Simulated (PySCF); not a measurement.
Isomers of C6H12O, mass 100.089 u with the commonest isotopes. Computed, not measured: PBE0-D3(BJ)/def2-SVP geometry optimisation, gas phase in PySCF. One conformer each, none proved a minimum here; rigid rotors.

Question: Order these by rotational constant C, largest first.
A. `[CH2:1]=[CH:2][O:3][CH2:4][CH2:5][CH2:6][CH3:7]` with C1–C2–O3–C4 0°, C2–O3–C4–C5 -179°, O3–C4–C5–C6 180°, C4–C5–C6–C7 180° (butyl vinyl ether)
B. `[CH3:1]/[CH:2]=[C:3](\[CH3:4])[CH2:5][O:6][CH3:7]` with C2–C3–C5–O6 -127°, C3–C5–O6–C7 69°
C. `[CH3:1][CH2:2][CH2:3][CH2:4][C:5]([CH3:6])=[O:7]` with C1–C2–C3–C4 180°, C2–C3–C4–C5 180°, C3–C4–C5–C6 180° (2-hexanone)
D. `[CH3:1][CH2:2][C@@H:3]([CH3:4])[C:5]([CH3:6])=[O:7]` with C1–C2–C3–C4 174°, C2–C3–C5–C6 144°
E. `[OH:1][CH2:2][CH:3]1[CH2:4][CH2:5][CH2:6][CH2:7]1` with H–O1–C2–C3 -59°, O1–C2–C3–C4 -57°, C2–C3–C4–C5 -159°, C3–C4–C5–C6 42°, C4–C5–C6–C7 -34°, C5–C6–C7–C3 13°
F. `[CH3:1][O:2]/[CH:3]=[CH:4]\[CH:5]([CH3:6])[CH3:7]` with C1–O2–C3–C4 -171°, C3–C4–C5–C6 119°

Answer: D (1641 MHz), E (1414 MHz), B (1358 MHz), F (1174 MHz), C (944.4 MHz), A (873.5 MHz).

Question: Order these by out-of-plane moment Σ m c² = (Ia + Ib − Ic)/2, largest first.
A. `[CH2:1]=[C:2]([CH2:3][CH2:4][CH3:5])[O:6][CH3:7]` with C1–C2–C3–C4 115°, C2–C3–C4–C5 178°, C1–C2–O6–C7 0° (2-methoxy-1-pentene)
B. `[CH3:1][O:2]/[CH:3]=[CH:4]\[CH:5]([CH3:6])[CH3:7]` with C1–O2–C3–C4 -171°, C3–C4–C5–C6 119°
C. `[CH2:1]=[CH:2][O:3][CH2:4][CH2:5][CH2:6][CH3:7]` with C1–C2–O3–C4 0°, C2–O3–C4–C5 -179°, O3–C4–C5–C6 180°, C4–C5–C6–C7 180°
D. `[OH:1][CH2:2][CH:3]1[CH2:4][CH2:5][CH2:6][CH2:7]1` with H–O1–C2–C3 -59°, O1–C2–C3–C4 -57°, C2–C3–C4–C5 -159°, C3–C4–C5–C6 42°, C4–C5–C6–C7 -34°, C5–C6–C7–C3 13° (cyclopentanemethanol)
E. `[CH3:1][CH2:2][C@@H:3]([CH3:4])[C:5]([CH3:6])=[O:7]` with C1–C2–C3–C4 174°, C2–C3–C5–C6 144° (3-methyl-2-pentanone)
F. `[CH3:1][CH2:2][CH2:3][CH2:4][C:5]([CH3:6])=[O:7]` with C1–C2–C3–C4 180°, C2–C3–C4–C5 180°, C3–C4–C5–C6 180° (2-hexanone)
G. `[CH3:1]/[CH:2]=[C:3](\[CH3:4])[CH2:5][O:6][CH3:7]` with C2–C3–C5–O6 -127°, C3–C5–O6–C7 69°

Answer: E (48.83 u·Å²), G (39.79 u·Å²), B (36.81 u·Å²), A (15.99 u·Å²), D (15.08 u·Å²), F (7.81 u·Å²), C (6.31 u·Å²).

Question: Order these by rotational constant A, smallest first.
A. `[CH3:1][O:2]/[CH:3]=[CH:4]\[CH:5]([CH3:6])[CH3:7]` with C1–O2–C3–C4 -171°, C3–C4–C5–C6 119°
B. `[CH3:1][CH2:2][C@@H:3]([CH3:4])[C:5]([CH3:6])=[O:7]` with C1–C2–C3–C4 174°, C2–C3–C5–C6 144°
C. `[CH3:1]/[CH:2]=[C:3](\[CH3:4])[CH2:5][O:6][CH3:7]` with C2–C3–C5–O6 -127°, C3–C5–O6–C7 69°
D. `[CH3:1][CH2:2][CH2:3][CH2:4][C:5]([CH3:6])=[O:7]` with C1–C2–C3–C4 180°, C2–C3–C4–C5 180°, C3–C4–C5–C6 180°
E. `[CH2:1]=[CH:2][O:3][CH2:4][CH2:5][CH2:6][CH3:7]` with C1–C2–O3–C4 0°, C2–O3–C4–C5 -179°, O3–C4–C5–C6 180°, C4–C5–C6–C7 180° (butyl vinyl ether)

Answer: B (3077 MHz), C (4531 MHz), A (5434 MHz), D (7576 MHz), E (10615 MHz).

```json
{"SMILES": "C/C=C(\\C)COC", "point group": "C1", "Ia (u·Å²)": "111.53", "Ib (u·Å²)": "340.29", "Ic (u·Å²)": "372.24", "κ": "-0.92", "μa (D)": "1.06", "μb (D)": "0.71", "μc (D)": "0.33"}
{"SMILES": "CO/C=C\\C(C)C", "point group": "C1", "Ia (u·Å²)": "93.00", "Ib (u·Å²)": "411.06", "Ic (u·Å²)": "430.43", "κ": "-0.97", "μa (D)": "1.54", "μb (D)": "0.15", "μc (D)": "0.44"}
{"SMILES": "OCC1CCCC1", "point group": "C1", "Ia (u·Å²)": "91.62", "Ib (u·Å²)": "295.92", "Ic (u·Å²)": "357.38", "κ": "-0.86", "μa (D)": "0.85", "μb (D)": "0.53", "μc (D)": "1.24"}
{"SMILES": "C=C(CCC)OC", "point group": "C1", "Ia (u·Å²)": "94.59", "Ib (u·Å²)": "372.36", "Ic (u·Å²)": "434.97", "κ": "-0.91", "μa (D)": "0.59", "μb (D)": "0.28", "μc (D)": "0.21"}
{"SMILES": "C=COCCCC", "point group": "Cs", "Ia (u·Å²)": "47.61", "Ib (u·Å²)": "543.60", "Ic (u·Å²)": "578.59", "κ": "-0.99", "μa (D)": "0.85", "μb (D)": "0.60", "μc (D)": "0.00"}
{"SMILES": "CC[C@@H](C)C(C)=O", "point group": "C1", "Ia (u·Å²)": "164.22", "Ib (u·Å²)": "241.34", "Ic (u·Å²)": "307.89", "κ": "-0.37", "μa (D)": "0.01", "μb (D)": "1.15", "μc (D)": "2.31"}
{"SMILES": "CCCCC(C)=O", "point group": "Cs", "Ia (u·Å²)": "66.71", "Ib (u·Å²)": "484.05", "Ic (u·Å²)": "535.15", "κ": "-0.97", "μa (D)": "0.13", "μb (D)": "2.68", "μc (D)": "0.00"}
```

Time and hardware: 7 timed runs behind this (PBE0-D3(BJ)/def2-SVP geometry optimisation; inputs of 19 atoms) needed 40 s to 2.2 min of wall time each (median 56 s), on one thread of Arm Neoverse V2 (where recorded). Some hosts were shared with other jobs.
